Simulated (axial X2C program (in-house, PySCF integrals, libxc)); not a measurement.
**Spin–orbit effects down a group: molecules with Li (ions), PBE0**

Calculated with an axial X2C code built on PySCF integrals, spin-free (one-electron X2C) or two-component (2c: spin–orbit coupling with atomic mean-field Coulomb and Gaunt terms, which also bring small scalar terms), in Dyall basis sets with cores contracted in-house; open shells are unrestricted.

Basis sets: Bh dyall-cv3z, Li dyall-cv3z, Mn dyall-cv3z, Re dyall-cv3z, Tc dyall-cv3z.

| molecule | spin-free state | Re (Å) | ωe (cm⁻¹) | De (eV) | 2c state | Re 2c (Å) | ωe 2c (cm⁻¹) | De 2c (eV) |
| --- | --- | --- | --- | --- | --- | --- | --- | --- |
| LiMn⁺ | M_S = 5/2, Λ = 0 | 2.879 | 258.1 | 1.00 | Ω = 5/2 | 2.880 | 258.1 | 1.00 |
| LiTc⁺ | M_S = 5/2, Λ = 0 | 2.819 | 281.9 | 1.40 | Ω = 5/2 | 2.819 | 281.8 | 1.39 |
| LiRe⁺ | ? | ? | ? | ? | ? | ? | ? | ? |
| LiBh⁺ | M_S = 5/2, Λ = 0 | 2.795 | 288.7 | 0.83 | Ω = 5/2 | 2.797 | 285.6 | 0.80 |

Problem. Estimate the 2c Re and ωe of LiRe⁺ as the mean of its neighbours in the table.

Solution. Re ≈ 2.808 Å, ωe ≈ 283.7 cm⁻¹. The PBE0 runs give the row below, so the estimate misses by -0.026 Å and 7.8 cm⁻¹.

| molecule | spin-free state | Re (Å) | ωe (cm⁻¹) | De (eV) | 2c state | Re 2c (Å) | ωe 2c (cm⁻¹) | De 2c (eV) |
| --- | --- | --- | --- | --- | --- | --- | --- | --- |
| LiRe⁺ | M_S = 5/2, Λ = 0 | 2.832 | 276.7 | 1.03 | Ω = 5/2 | 2.834 | 275.9 | 1.02 |

Fragments in 2c: Mn + Li+, Tc + Li+, Re + Li+, Bh + Li+. Each entry is the lowest single determinant of a limited PBE0 search at one distance. De goes to single-determinant-based atoms at the same level (for ions the charge split of lowest energy) and is withheld (n/a) where an atom does not fit its ground term or J level. Main or longest-lived isotopes. One determinant is a doubtful description, or other states lie close, for LiMn⁺, LiTc⁺, LiRe⁺, LiBh⁺; these need not be ground states, and all values refer to the states named. With several unpaired electrons the Ω given is that of one determinant, not necessarily of the lowest component. The functionals have no current term, which raises determinants with orbital currents.

Timing: 8 timed runs behind this (inputs of 2 atoms) needed 4.7 to 14 s of wall time each (median 7.8 s), on one thread of various AMD EPYC, Arm Neoverse and Intel Xeon processors (where recorded). Some hosts were shared with other jobs, which can slow a run.
